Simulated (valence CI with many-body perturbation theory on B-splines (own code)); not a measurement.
Rg79+ in brief

Level of theory: relativistic CI+MBPT: four valence electrons over a frozen Dirac-Fock core [Ar] 3d10, radial functions for each j: 11 s, 11 p, 10 d, 8 f, 5 g, 2 h, with the one-electron correlation potential Σ1, the two-electron term Σ2, the three-electron term Σ3, Breit, model QED; selected CI, second order for the rest, scaled by the run's own slope (own B-spline code, finite nucleus).

The last digits are not significant, and no measured levels were compared; by estimate large intervals hold to a few tenths of a per cent, small ones and those within an open d or f shell to about a per cent. Among the levels kept, up to 620 cm⁻¹ of a level comes from second order outside the variational space, and about a tenth of that is noise between levels of different J, which matters for small intervals. The start configuration was taken from a lighter ion of the sequence.

Levels are named by their leading jj configuration (3d3/2^4 stands for four electrons in 3d with j = 3/2), which in mixed levels can hold well under half, so a name can repeat and another be missing.

Rates and lifetimes use the calculated energies. Strong lines usually hold to 10 to 20 %, long lifetimes can be off by a factor of two.

(1) What is the ground level?

(2) Where does the other parity begin?

(3) How well does LS coupling describe the low levels?

(4) Among levels below 2997.0 eV, which E1 lines absorb most strongly from the ground level?

(5) What is the ionisation energy?

(6) Name the longest-lived excited levels whose lifetime is computed, and their main decay.

Answers

(1) (4s^2 4p1/2^2) J=0, composition 67 % 4s²4p² ³P + 33 % 4s²4p² ¹S.

(2) At (4s 4p1/2^2 4p3/2) J=2, 1105.1 eV.

(3) Among the lowest 20 levels the leading LS term, summed over configurations, holds 54 % on average. For single configurations the figures are 53 % in LS and 99 % in jj coupling. Terms mix most in the J = 2 level at 1589.0 eV, where the leading one holds 26 %.

(4) to (4s^2 4p1/2 4d3/2) J=1 at 1.014 nm, f = 2.47; to (4s 4p1/2^2 4p3/2) J=1 at 1.098 nm, f = 0.901; to (4s^2 4p1/2 5s) J=1 at 0.4285 nm, f = 0.122.

(5) 7441.4 eV.

(6) (4s^2 4p1/2 4p3/2) J=2 at 904.3 eV lives 973 ps, mostly by E2 to (4s^2 4p1/2^2) J=0; (4s^2 4p1/2 4p3/2) J=1 at 897.5 eV lives 259 ps, mostly by M1 to (4s^2 4p1/2^2) J=0.

Run time: the run behind this took 2.2 min of wall time on one thread of AMD EPYC 7R43 (Zen 3). The host was shared with other jobs.
